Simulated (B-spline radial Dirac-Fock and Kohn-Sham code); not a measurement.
## Auger decay of the N3 hole in Fm³⁺

System: Fm³⁺ in the configuration [Rn] 5f11, inside a Watson sphere of charge -3 and radius 2.2 Å (a model of the Madelung potential; inside it an electron's potential energy is raised by 19.6 eV).

Method: a relativistic independent-particle model: LDA orbitals of the hole state, radiative multipoles to third order, Auger rates from the Coulomb interaction with a continuum orbital, Dirac-Fock energies. Computed with a radial B-spline solver. Kinetic energies are configuration averages from the vacuum level; the two-hole energies are estimated from single-hole states.

```csv
transition,kinetic energy (eV),width (meV),share (%)
N3-N5O3,59.23,1420,15.1
N3-N4O4,118.8,209,2.2
N3-N4O5,133.0,306,3.3
N3-N5O4,184.7,1320,14.0
N3-N5O5,200.1,1560,16.6
N3-N5P1,283.1,251,2.7
N3-N7O1,–,273,2.9
N3-N5P2,311.8,232,2.5
N3-N6O3,–,550,5.8
N3-N7O3,–,666,7.1
```

A dash stands for an energy that rests on an unreliable hole state.

Coster-Kronig rates are the weakest part of this model and often come out 1.5 to 2.5 times too large. The listed channels hold 72 % of the non-radiative rate. Summed by principal shells, of 9.41 eV in all: NNO 80.3 %, NNP 11.0 %, NOO 6.9 %, NOP 1.1 %, NNN 0.7 %.
